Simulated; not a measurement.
`[GaH2][SeH]` + `[CH3][Al]([OH])[SiH2]O` → `[CH3][Al]([OH])[Se][GaH2]` + silanol  (redistribution)

Isolated molecules relaxed with PBE0-D4/def2-TZVP; ΔE leaves out vibrations. CCSD(T)/CBS is the MP2 limit (def2-TZVPP, def2-QZVPP) plus CCSD(T) − MP2 in def2-TZVPP, frozen cores. Functionals use def2-TZVPP. For Ga, Se outer-core shells are correlated without core-valence functions, which leaves a few kJ/mol of doubt a bond. Scalar relativity is left out up to krypton. Each species was taken in one conformer, which may not be the lowest. Close contacts that the SMILES don't draw, and that count in the energies: Ga···O 2.10 Å in `[CH3][Al]([OH])[Se][GaH2]`.

`[GaH2][SeH]`:

Z-matrix (Å, degrees):
```
Ga
Se 1 2.322
H 1 1.560 2 118.4
H 1 1.560 2 115.1 3 -180.0
H 2 1.468 1 93.6 3 -0.0
```

`[CH3][Al]([OH])[SiH2]O`:

```xyz
12

C    -0.860    1.797   -1.248
Al   -0.083    0.106   -0.678
O     0.535   -0.894   -1.912
Si    0.113   -0.729    1.643
O     1.036   -2.114    1.748
H    -1.328    2.348   -0.429
H    -0.091    2.442   -1.686
H    -1.614    1.634   -2.024
H     0.885   -1.766   -1.737
H    -1.213   -1.123    2.196
H     0.649    0.320    2.569
H     1.971   -2.022    1.560
```

`[CH3][Al]([OH])[Se][GaH2]`:

```xyz
11

C     1.988   -0.880    0.892
Al    0.177   -0.500    0.326
O    -0.176    0.963   -0.590
Se   -1.887   -1.395    0.448
Ga   -2.247    0.674   -0.823
H     2.385   -0.072    1.514
H     2.655   -0.987    0.031
H     2.035   -1.804    1.471
H     0.361    1.687   -0.908
H    -2.875    1.846    0.007
H    -2.416    0.469   -2.367
```

`O[SiH3]`:

Z-matrix (Å, degrees):
```
Si
O 1 1.648
H 1 1.489 2 111.7
H 1 1.489 2 111.7 3 120.9
H 1 1.481 2 105.9 3 -119.6
H 2 0.957 1 117.9 3 -60.5
```

```tsv
level	ΔE (eV)
PBE0	-1.64
CCSD/def2-TZVPP	-1.81
```

Q: What does CCSD(T)/CBS give? (An estimate is asked.)

A: Computed: -1.81 eV. The listed levels differ from it by 0.17, 0.00 eV.

Largest T1 diagnostic among the species: 0.012.

The D4 term adds −0.09 eV with B3LYP and −0.04 eV with PBE0; it sums over pairs of atoms, weighted by their polarisabilities, and B3LYP, whose exchange is more repulsive, gets the larger term. From PBE to PBE0 (25 % exact exchange), in def2-TZVPP and without D4, ΔE moves by −0.16 eV.

B3LYP here is the variant with VWN-RPA as its local correlation; programs differ in this.

CCSD(T)/CBS has its own doubt, a few kJ/mol and more with outer-core shells, so smaller differences from it don't rank the levels.

Wall times of runs on species here (5 to 12 atoms): PBE0-D4/def2-TZVPP single point (4 runs), 1 to 7 s each on 2 to 4 threads, plus one NVIDIA H100 GPU for one of the runs; MP2/def2-QZVPP single point (4 runs), 4.3 to 24 s each on 2 to 4 threads, plus one NVIDIA H100 GPU for one of the runs; PBE0-D4/def2-TZVP relaxation (4 runs), 6 to 58 s each on 2 to 4 threads, plus one NVIDIA H100 GPU for one of the runs; PBE0-D4/def2-TZVP vibrational analysis (3 runs), 22 s to 3.2 min each on 2 threads, plus one NVIDIA H100 GPU for one of the runs. They ran on AMD EPYC 7R13 or Intel Xeon Platinum 8375C (where recorded). Some hosts and some GPUs were shared, so the times are rough. The program was a development build.
